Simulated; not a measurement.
`[SbH2][TeH]` + `FC1CO1` → `FC1([TeH])CO1` + stibine at 700 K and 1 bar (formal exchange of groups at a Te–Sb bond).

Isolated molecules relaxed with PBE0-D4/def2-TZVP; ΔE leaves out vibrations. CCSD(T)/CBS adds triple-zeta CCSD(T) − MP2 to the extrapolated MP2 energy (def2 sets, frozen cores). Elements past krypton have def2 core potentials. For Sb, Te outer-core shells are correlated without core-valence functions, which leaves a few kJ/mol of doubt a bond.

```json
{"species": "`[SbH2][TeH]`", "CCSD(T)/CBS energy (Eh)": "-509.54647", "H − E (kJ/mol)": "99.1", "S (J/(mol·K))": "377.9"}
{"species": "`FC1CO1`", "CCSD(T)/CBS energy (Eh)": "-252.81736", "H − E (kJ/mol)": "177.0", "S (J/(mol·K))": "333.8"}
{"species": "`FC1([TeH])CO1`", "CCSD(T)/CBS energy (Eh)": "-520.52776", "H − E (kJ/mol)": "184.2", "S (J/(mol·K))": "429.1"}
{"species": "`[SbH3]`", "CCSD(T)/CBS energy (Eh)": "-241.78682", "H − E (kJ/mol)": "81.5", "S (J/(mol·K))": "275.4"}
```

H − E and S are ideal-gas, rigid-rotor, harmonic terms from PBE0-D4/def2-TZVP, for one conformer and one mirror image of each species. 1 Eh = 2625.50 kJ/mol, R = 8.31446 J/(mol·K).

Task: By hand: ΔE, ΔH, ΔS and ΔG.

Result: ΔE = (-520.52776) + (-241.78682) − (-509.54647) − (-252.81736) = 0.04925 Eh = 129.3 kJ/mol. Δ(H − E) = 184.2 + 81.5 − 99.1 − 177.0 = -10.4, so ΔH = 118.9 kJ/mol. ΔS = 429.1 + 275.4 − 377.9 − 333.8 = -7.2 J/(mol·K). ΔG = 118.9 − 700 × (-7.2)/1000 = 123.9 kJ/mol.

Task: By hand: the equilibrium constant, and the temperature at which ΔG would vanish if ΔH and ΔS stayed fixed.

Result: log₁₀ K = −ΔG/(RT ln 10) = -9.2. ΔH and −TΔS have one sign here, so there is no such temperature.

The number of gas molecules stays the same, so ΔS is small and ΔH decides. A doubt of 5 kJ/mol in ΔE shifts log₁₀ K by 0.4 here. Other conformers and mirror images would add mixing entropy, several J/(mol·K) or more a flexible species. These are equilibria of isolated gas molecules and say nothing of rates. Largest T1 diagnostic: 0.014 (customary marks: 0.02 for closed shells, 0.045 for open ones).

ΔS is within the doubt of such terms, so its sign, and with it that verdict, could turn.

Wall-clock times of runs on species here (4 to 8 atoms): PBE0-D4/def2-TZVP relaxation (4 runs), 1.9 to 38 s each; PBE0-D4/def2-TZVP vibrational analysis (4 runs), 3.5 s to 2 min each. They ran on 2 to 4 threads of Arm Neoverse V1 or Arm Neoverse V2 (where recorded). Some hosts were shared, and the program was a development build.
